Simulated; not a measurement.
Reaction: SF2 (fluoro thiohypofluorite, SMILES FSF) → SF2 (parent SMILES FSF, triplet)
Each species at its own B3LYP-D3(BJ)/def2-TZVP minimum.

Total energies in hartree. Open shells are spin-unrestricted; no spin-orbit coupling. Correlated methods leave the cores frozen. No relativity. The UHF reference of F2S (parent SMILES FSF, triplet) is spin-contaminated (<S^2> up to 0.04 over the pure value in the sets run). The spin of F2S (parent SMILES FSF, triplet) was assumed, and the state is the lowest solution found at its geometry, a strongly bent minimum with an acute F-S-F angle. It is not the lowest triplet of SF2, which is nearly linear and is not computed here.

```csv
species,HF/cc-pV(T+d)Z,CCSD(T)/cc-pV(T+d)Z,HF/cc-pV(Q+d)Z,CCSD(T)/cc-pV(Q+d)Z,CCSD(T)/cc-pV(D+d)Z,CCSDT(Q)/cc-pV(D+d)Z
"1: SF2 (fluoro thiohypofluorite, SMILES FSF)",-596.44189,-597.15428,-596.46575,-597.24113,-596.87419,-596.87635
"2: SF2 (parent SMILES FSF, triplet)",-596.37118,-597.07447,-596.39563,-597.16112,-596.79740,-596.80037
```

**Question.** Work out the adiabatic gap from the singlet to this acute-angle triplet (0 K, harmonic B3LYP-D3(BJ) zero-point energies) in kcal/mol: take Hartree-Fock from cc-pV(Q+d)Z, extrapolate the CCSD(T) correlation energy as X^-3 (X = 3, 4), and add CCSDT(Q) - CCSD(T) in cc-pV(D+d)Z. The further terms named in the bracket sum to -0.00143 hartree. 1 hartree = 627.51 kcal/mol.

**Answer.** 
Species 1: correlation (64·(-0.77538) - 27·(-0.71239))/37 = -0.82135; step -0.00216; E1 = -596.46575 + (-0.82135) + (-0.00216) = -597.28926
Species 2: correlation (64·(-0.76549) - 27·(-0.70329))/37 = -0.81088; step -0.00297; E2 = -596.39563 + (-0.81088) + (-0.00297) = -597.20948
-1·E1 +1·E2 -0.00143 = 0.07835 hartree = 49.2 kcal/mol.
